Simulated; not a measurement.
`O=[C]1C[CH2][AlH]1`, relaxed with RKS PBE-D4/def2-SVP in the Gaussian-basis code of the program from a rough embedded geometry. The force threshold is 0.03 eV/Å; the program also tests the step.

Charge 0, multiplicity 1.

Start:

```xyz
10

O     1.627   -0.565   -1.934
C     0.838   -0.372   -0.960
C     0.269    0.855   -0.286
C    -0.675    0.342    0.716
Al   -0.198   -1.486    0.323
H     1.060    1.488    0.106
H    -0.334    1.457   -1.088
H    -0.315    0.625    1.763
H    -1.750    0.624    0.615
H    -0.523   -2.967    0.745
```

```tsv
step	energy (eV)	largest force (eV/Å)	largest move (Å)
1	-11818.5836	3.775	0.000
2	-11819.0552	1.533	0.103
3	-11819.1385	0.202	0.072
4	-11819.1457	0.110	0.027
5	-11819.1465	0.035	0.008
6	-11819.1466	0.085	0.011
7	-11819.1467	0.012	0.003
```

End:

```xyz
10

O     1.706   -0.394   -1.911
C     0.896   -0.399   -1.016
C     0.245    0.858   -0.341
C    -0.668    0.326    0.790
Al   -0.229   -1.562    0.307
H     1.062    1.532    0.002
H    -0.305    1.412   -1.135
H    -0.339    0.637    1.804
H    -1.729    0.636    0.696
H    -0.639   -3.045    0.806
```

Run time 20 s (2 threads of an Intel Xeon Platinum 8259CL on a shared host); peak host memory 0.15 GiB.
